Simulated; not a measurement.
All-electron atom: Pb in [Hg] 6p2 (the NIST ground configuration). Calculated with a radial shooting solver on a logarithmic mesh with Libxc functionals: scalar-relativistic Kohn-Sham, Wu-Cohen GGA, spin-unpolarised, spherical densities, point nucleus.

Unscreened Slater integrals over Kohn-Sham orbitals (hartree).

| integral | value |
|---|---|
| F0(6p,6p) | 0.27199 |
| F2(6p,6p) | 0.14240 |
| F0(6p,6s) | 0.31440 |
| G1(6p,6s) | 0.17940 |
| F0(6p,5d) | 0.34571 |
| F2(6p,5d) | 0.096023 |
| G1(6p,5d) | 0.037829 |
| G3(6p,5d) | 0.030667 |
| F0(6p,5p) | 0.35369 |
| F2(6p,5p) | 0.068455 |
| G0(6p,5p) | 0.010602 |
| G2(6p,5p) | 0.014175 |
| F0(6s,6s) | 0.39102 |
| F0(6s,5d) | 0.46765 |
| G2(6s,5d) | 0.098389 |
| F0(6s,5p) | 0.48776 |
| G1(6s,5p) | 0.034811 |
| F0(5d,5d) | 0.69281 |
| F2(5d,5d) | 0.35973 |
| F4(5d,5d) | 0.23929 |
| F0(5d,5p) | 0.78161 |
| F2(5d,5p) | 0.39144 |
| G1(5d,5p) | 0.47534 |
| G3(5d,5p) | 0.29534 |
| F0(5p,5p) | 0.92049 |
| F2(5p,5p) | 0.49625 |

Derived for the open shells (J is the average intra-shell exchange parameter used in DFT+U). 6p: J = F2/5 = 0.02848 hartree.

Run time: the run behind this took 0.13 s on one thread (processor not recorded).
